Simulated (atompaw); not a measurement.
# fluorine (F) PAW (atompaw): all-electron and pseudo phase curves

F, PAW, made with atompaw 4.2.0.5 (PBEsol, non-relativistic). Core [He], reference 2s2 2p5. Waves: 2s (bound): rc 0.85 bohr; 2s channel at -0.4 Ry: rc 1.05 bohr; 2p (bound): rc 1.05 bohr; 2p channel at -0.4 Ry: rc 0.95 bohr; 3d channel at 0.25 Ry: rc 1.05 bohr; 3d channel at 0.85 Ry: rc 1.05 bohr. Local part: troulliermartins scheme with l = 3 at 0 Ry, radius 1.05 bohr. Core correction: smooth core density matched at 0.65 bohr. Augmentation charge: besselshape compensation charge, radius 0.80 bohr; PAW radius 1.05 bohr; waves and projectors: custom polynom2 7 10 vanderbiltortho.

The phase is arctan(r·u′/u) with u = r·R(r), unwrapped; energies in Ry, scanned from -4 to 5 Ry. A pole is an energy at which the radial function vanishes at the test radius. The pseudo phase is shifted by a multiple of π to meet the all-electron one at the reference energy, and phase errors are pseudo minus all-electron; the curves can meet again beyond the range given. Levels narrower than the energy grid can be missing from the lists of poles.

```csv
channel,radius (bohr),reference energy (Ry),"poles, all-electron","poles, pseudo",unbroken range about the reference energy with phases within 0.05 rad,phase error 1 Ry above the reference energy (rad)
s,1.05,-2.18,3.84,3.82,the whole range,+0.000
p,1.05,-0.81,3.62,3.49,the whole range,+0.000
d,1.05,0.25,none,none,the whole range,-0.000
```

Phases in the p channel:

```tsv
E (Ry)	all-electron	pseudo
-4.00	0.905	0.903
-3.52	0.823	0.821
-3.04	0.711	0.710
-2.56	0.556	0.555
-2.08	0.339	0.338
-1.60	0.046	0.045
-1.12	-0.300	-0.301
-0.64	-0.630	-0.631
-0.16	-0.892	-0.892
0.32	-1.081	-1.081
0.80	-1.217	-1.217
1.28	-1.316	-1.317
1.76	-1.392	-1.393
2.24	-1.451	-1.454
2.72	-1.500	-1.504
3.20	-1.540	-1.547
3.68	-1.575	-1.585
4.16	-1.606	-1.621
4.64	-1.633	-1.656
```

Run time: the atompaw run behind this took 0.4 s (wall time) on one thread (processor not recorded).
